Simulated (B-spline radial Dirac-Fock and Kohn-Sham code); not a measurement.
Level of theory: ΔSCF Dirac-Fock with Breit, self-energy and vacuum polarisation, finite nucleus, configuration average; an atomic code on a B-spline grid. Free atoms and ions in their tabulated ground configurations, energies from the vacuum level.

Q: Order these levels by binding energy, lowest first.
A. In²⁺ 4d3/2
B. Pa²⁺ 6s
C. Se³⁺ 3d5/2
D. Ce²⁺ 5s
E. Sb³⁺ 4d3/2
F. Zr⁺ 4p1/2

A: A (43.47 eV), F (46.38 eV), D (58.37 eV), B (66.47 eV), E (71.71 eV), C (101.1 eV).

Values without a named source are computed, but for edge energies of neutral atoms, which are taken from tables.
